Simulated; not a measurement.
Initial-state core-level shifts of neutral plutonium when its valence configuration changes from [Rn] 5f6 7s2. Calculated with a radial shooting solver on a logarithmic mesh with Libxc functionals: scalar-relativistic Kohn-Sham, r2SCAN, spin-polarised, spherical densities, finite nucleus; open shells are filled with parallel spins first (spin-orbit coupling, left out, can overturn this in heavy ions); meta-GGA in the generalised Kohn-Sham scheme; Fermi nuclear charge, rms radius 5.8948 fm. Shifts are changes of the shell-averaged eigenvalues in eV (positive: less bound); the change of the density at the nucleus, which sets a Mossbauer isomer shift, is in e/bohr^3, on a base of 8.023e+06.

valence,1s,2p,4p,5s,density at nucleus
5f6 6d1 7s1,+0.811,+0.826,+0.797,+0.812,-131.5
5f5 7s2 7p1,-7.121,-7.368,-7.603,-7.546,+193.7
5f5 6d1 7s2,-4.525,-4.740,-5.007,-4.944,+143.9
5f6.5 7s1.5,+2.348,+2.444,+2.541,+2.539,-130.0
5f6 6d2,+1.120,+1.163,+1.121,+1.146,-283.7
5f5 7s1.5 7p1.5,-7.679,-7.924,-8.160,-8.104,+102.8
5f6 7s1 7p1,-1.219,-1.214,-1.215,-1.216,-128.8
5f4 7s2 7p2,-14.922,-15.484,-15.986,-15.782,+422.6

Run times: 9 timed runs behind this took 0.4 to 0.55 s of wall time each (median 0.43 s), on one thread (processor not recorded).
